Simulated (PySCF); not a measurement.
Members of one series of related molecules.

All values: PBE0/pcSseg-1 (PySCF) at GFN2-xTB geometries, gas phase, one conformer each.

(1) Rank by HOMO–LUMO gap, lowest first.
A. `P1(C)(CCOCC1)=O`
B. `CC#CP1(=O)CCOCC1`
C. `CSCP1(=O)CCOCC1`
D. `O=P1(CP)CCOCC1`

Answers

(1) C (7.17 eV), B (7.40 eV), D (7.83 eV), A (8.52 eV).

All values together:

```csv
SMILES,change,formula,μ (D),HOMO (eV),LUMO (eV),lowest IAO charge (e),highest IAO charge (e),lowest Hirshfeld charge (e),highest Hirshfeld charge (e)
CP1(=O)CCOCC1,parent,C5H11O2P,3.16,-7.46,1.06,-0.935 (O),+1.524 (P),-0.410 (O),+0.433 (P)
CSCP1(=O)CCOCC1,CH3 replaced by CH2SCH3,C6H13O2PS,1.94,-6.45,0.72,-0.933 (O),+1.508 (P),-0.387 (O),+0.422 (P)
CC#CP1(=O)CCOCC1,CH3 replaced by propynyl,C7H11O2P,4.72,-7.47,-0.07,-0.908 (O),+1.552 (P),-0.404 (O),+0.430 (P)
O=P1(CP)CCOCC1,CH3 replaced by CH2PH2,C5H12O2P2,2.64,-7.30,0.53,-0.931 (O),+1.509 (P),-0.397 (O),+0.423 (P)
```

Conformers: `[CH3:1][P:2]1(=[O:3])[CH2:4][CH2:5][O:6][CH2:7][CH2:8]1` with C1–P2–C4–C5 166°, P2–C4–C5–O6 -63°, C4–C5–O6–C7 70°, C5–O6–C7–C8 -70°; `[CH3:1][S:2][CH2:3][P:4]1(=[O:5])[CH2:6][CH2:7][O:8][CH2:9][CH2:10]1` with C1–S2–C3–P4 76°, S2–C3–P4–O5 -71°, C3–P4–C6–C7 166°, P4–C6–C7–O8 -63°, C6–C7–O8–C9 70°, C7–O8–C9–C10 -70°; `[CH3:1][C:2]#[C:3][P:4]1(=[O:5])[CH2:6][CH2:7][O:8][CH2:9][CH2:10]1` with C3–P4–C6–C7 -63°, P4–C6–C7–O8 -58°, C6–C7–O8–C9 70°, C7–O8–C9–C10 -70°; `[O:1]=[P:2]1([CH2:3][PH2:4])[CH2:5][CH2:6][O:7][CH2:8][CH2:9]1` with O1–P2–C3–P4 53°, P2–C3–P4–H -41° and 52°, O1–P2–C5–C6 -67°, P2–C5–C6–O7 -63°, C5–C6–O7–C8 70°, C6–O7–C8–C9 -70°.

Question: Give the shifts from the parent, `CP1(=O)CCOCC1`.

Answer: 
| SMILES | change in μ (D) | change in HOMO (eV) | change in LUMO (eV) |
| --- | --- | --- | --- |
| CSCP1(=O)CCOCC1 | -1.22 | +1.01 | -0.34 |
| CC#CP1(=O)CCOCC1 | +1.56 | -0.01 | -1.13 |
| O=P1(CP)CCOCC1 | -0.52 | +0.16 | -0.53 |

Cost: 4 timed runs behind this (PBE0/pcSseg-1 NMR shielding; inputs of 19 to 23 atoms) took 28 s to 2.9 min of wall time each, on one thread of Arm Neoverse V2 or Intel Xeon Platinum 8559C (where recorded). Some hosts were shared, so the times are rough.
